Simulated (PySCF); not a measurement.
Isomers of CH14N2OSi4, mass 182.018 u with the commonest isotopes. The calculation used PBE0/pcSseg-1 in PySCF (dipole) on a GFN2-xTB geometry, gas phase. One conformer each, none proved a minimum here; rigid rotors.

Question: Order these by dipole moment, largest first.
A. `[CH3:1][SiH2:2][Si@:3]([NH2:4])([OH:5])[N:6]([SiH3:7])[SiH3:8]` with C1–Si2–Si3–N4 30°, Si2–Si3–N4–H -55° and 79°, Si2–Si3–O5–H -178°, Si2–Si3–N6–Si7 106°
B. `[CH3:1][SiH2:2][N:3]([SiH3:4])[Si@:5]([NH2:6])([OH:7])[SiH3:8]` with C1–Si2–N3–Si4 92°, Si2–N3–Si5–N6 105°, N3–Si5–N6–H -177° and 49°, N3–Si5–O7–H 58°
C. `[NH2:1][SiH2:2][O:3][SiH2:4][N:5]([SiH3:6])[CH2:7][SiH3:8]` with H–N1–Si2–O3 -71° and 71°, N1–Si2–O3–Si4 82°, Si2–O3–Si4–N5 -89°, O3–Si4–N5–Si6 -170°, Si4–N5–C7–Si8 77°
D. `[CH3:1][SiH2:2][N:3]([SiH2:4][NH2:5])[SiH2:6][O:7][SiH3:8]` with C1–Si2–N3–Si4 64°, Si2–N3–Si4–N5 -126°, N3–Si4–N5–H -43° and -177°, Si2–N3–Si6–O7 -176°, N3–Si6–O7–Si8 90°
E. `[CH3:1][NH:2][SiH2:3][O:4][SiH2:5][N:6]([SiH3:7])[SiH3:8]` with C1–N2–Si3–O4 -177°, N2–Si3–O4–Si5 -150°, Si3–O4–Si5–N6 -177°, O4–Si5–N6–Si7 179°

Answer: B (2.26 D), A (1.88 D), C (1.43 D), E (1.18 D), D (0.98 D).

Question: Order these by rotational constant B, largest first.
A. `[CH3:1][NH:2][SiH2:3][O:4][SiH2:5][N:6]([SiH3:7])[SiH3:8]` with C1–N2–Si3–O4 -177°, N2–Si3–O4–Si5 -150°, Si3–O4–Si5–N6 -177°, O4–Si5–N6–Si7 179°
B. `[NH2:1][SiH2:2][O:3][SiH2:4][N:5]([SiH3:6])[CH2:7][SiH3:8]` with H–N1–Si2–O3 -71° and 71°, N1–Si2–O3–Si4 82°, Si2–O3–Si4–N5 -89°, O3–Si4–N5–Si6 -170°, Si4–N5–C7–Si8 77°
C. `[CH3:1][SiH2:2][N:3]([SiH2:4][NH2:5])[SiH2:6][O:7][SiH3:8]` with C1–Si2–N3–Si4 64°, Si2–N3–Si4–N5 -126°, N3–Si4–N5–H -43° and -177°, Si2–N3–Si6–O7 -176°, N3–Si6–O7–Si8 90°
D. `[CH3:1][SiH2:2][N:3]([SiH3:4])[Si@:5]([NH2:6])([OH:7])[SiH3:8]` with C1–Si2–N3–Si4 92°, Si2–N3–Si5–N6 105°, N3–Si5–N6–H -177° and 49°, N3–Si5–O7–H 58°

Answer: D (730.6 MHz), B (641.1 MHz), C (587.9 MHz), A (441.1 MHz).

Question: Order these by rotational constant A, largest first.
A. `[CH3:1][NH:2][SiH2:3][O:4][SiH2:5][N:6]([SiH3:7])[SiH3:8]` with C1–N2–Si3–O4 -177°, N2–Si3–O4–Si5 -150°, Si3–O4–Si5–N6 -177°, O4–Si5–N6–Si7 179°
B. `[CH3:1][SiH2:2][Si@:3]([NH2:4])([OH:5])[N:6]([SiH3:7])[SiH3:8]` with C1–Si2–Si3–N4 30°, Si2–Si3–N4–H -55° and 79°, Si2–Si3–O5–H -178°, Si2–Si3–N6–Si7 106°
C. `[CH3:1][SiH2:2][N:3]([SiH2:4][NH2:5])[SiH2:6][O:7][SiH3:8]` with C1–Si2–N3–Si4 64°, Si2–N3–Si4–N5 -126°, N3–Si4–N5–H -43° and -177°, Si2–N3–Si6–O7 -176°, N3–Si6–O7–Si8 90°
D. `[CH3:1][SiH2:2][N:3]([SiH3:4])[Si@:5]([NH2:6])([OH:7])[SiH3:8]` with C1–Si2–N3–Si4 92°, Si2–N3–Si5–N6 105°, N3–Si5–N6–H -177° and 49°, N3–Si5–O7–H 58°
E. `[NH2:1][SiH2:2][O:3][SiH2:4][N:5]([SiH3:6])[CH2:7][SiH3:8]` with H–N1–Si2–O3 -71° and 71°, N1–Si2–O3–Si4 82°, Si2–O3–Si4–N5 -89°, O3–Si4–N5–Si6 -170°, Si4–N5–C7–Si8 77°

Answer: A (2284 MHz), C (1735 MHz), E (1407 MHz), B (1343 MHz), D (1266 MHz).

```json
{"SMILES": "CN[SiH2]O[SiH2]N([SiH3])[SiH3]", "point group": "C1", "Ia (u·Å²)": "221.26", "Ib (u·Å²)": "1145.63", "Ic (u·Å²)": "1318.57", "κ": "-0.94", "μa (D)": "1.02", "μb (D)": "0.57", "μc (D)": "0.13"}
{"SMILES": "N[SiH2]O[SiH2]N([SiH3])C[SiH3]", "point group": "C1", "Ia (u·Å²)": "359.31", "Ib (u·Å²)": "788.27", "Ic (u·Å²)": "1037.65", "κ": "-0.66", "μa (D)": "0.34", "μb (D)": "1.11", "μc (D)": "0.82"}
{"SMILES": "C[SiH2]N([SiH2]N)[SiH2]O[SiH3]", "point group": "C1", "Ia (u·Å²)": "291.27", "Ib (u·Å²)": "859.71", "Ic (u·Å²)": "1029.96", "κ": "-0.84", "μa (D)": "0.75", "μb (D)": "0.63", "μc (D)": "0.05"}
{"SMILES": "C[SiH2]N([SiH3])[Si@](N)(O)[SiH3]", "point group": "C1", "Ia (u·Å²)": "399.27", "Ib (u·Å²)": "691.72", "Ic (u·Å²)": "827.29", "κ": "-0.63", "μa (D)": "1.17", "μb (D)": "0.19", "μc (D)": "1.92"}
{"SMILES": "C[SiH2][Si@](N)(O)N([SiH3])[SiH3]", "point group": "C1", "Ia (u·Å²)": "376.38", "Ib (u·Å²)": "777.05", "Ic (u·Å²)": "859.09", "κ": "-0.84", "μa (D)": "0.05", "μb (D)": "0.67", "μc (D)": "1.76"}
```

Run times: 5 timed runs behind this (PBE0/pcSseg-1 NMR shielding; inputs of 22 atoms) took 37 to 46 s of wall time each (median 39 s), on one thread of Intel Xeon 6975P-C. The hosts were shared with other jobs, which can slow a run.
